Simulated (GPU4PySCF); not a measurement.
W(Cp)2(H)2 (C10H12W), SMILES [WH2+2].c1cc[cH-]c1.c1cc[cH-]c1 (of its parts, which are bonded in the computed structure), neutral, multiplicity 1.

Coordinates come from a B3LYP-D3(BJ)/def2-TZVP optimisation. The spin state was assumed, not searched. The isomer is the one that the SMILES or the coordinates give; other isomers of the formula were not compared. The def2 effective core potentials stand for the cores of W; spin–orbit coupling is left out.

All values below come from TDDFT-PBE/def2-SVPD run with GPU4PySCF.

Vertical excitations. Isolated molecule, no solvent.

Computed UV-visible absorptions:
| state | energy (eV) | λ (nm) | f | main pairs |
|---|---|---|---|---|
| S1 | 3.29 | 377 | 0.000 | HOMO→LUMO 99 % |
| S2 | 3.65 | 340 | 0.011 | HOMO→LUMO+1 99 % |
| S3 | 3.73 | 332 | 0.000 | HOMO→LUMO+2 99 % |
| S4 | 3.85 | 322 | 0.000 | HOMO→LUMO+3 99 % |
| S5 | 4.21 | 294 | 0.000 | HOMO→LUMO+6 99 % |
| S6 | 4.25 | 292 | 0.000 | HOMO→LUMO+5 99 % |
| S7 | 4.39 | 282 | 0.095 | HOMO→LUMO+4 90 % |
| S8 | 4.64 | 267 | 0.009 | HOMO→LUMO+7 94 % |
| S9 | 4.68 | 265 | 0.002 | HOMO→LUMO+8 100 % |
| S10 | 4.86 | 255 | 0.001 | HOMO→LUMO+9 91 % |
| S11 | 5.07 | 244 | 0.007 | HOMO→LUMO+10 94 % |
| S12 | 5.08 | 244 | 0.002 | HOMO→LUMO+11 99 % |
| T1 | 2.99 | 414 | 0 | HOMO→LUMO 99 % |
| T2 | 3.31 | 375 | 0 | HOMO→LUMO+2 99 % |
| T3 | 3.39 | 366 | 0 | HOMO→LUMO+1 100 % |
| T4 | 3.56 | 349 | 0 | HOMO→LUMO+3 88 % |
Triplets are in the Tamm–Dancoff approximation, which puts them higher than full response would, so one can lie above its singlet here.
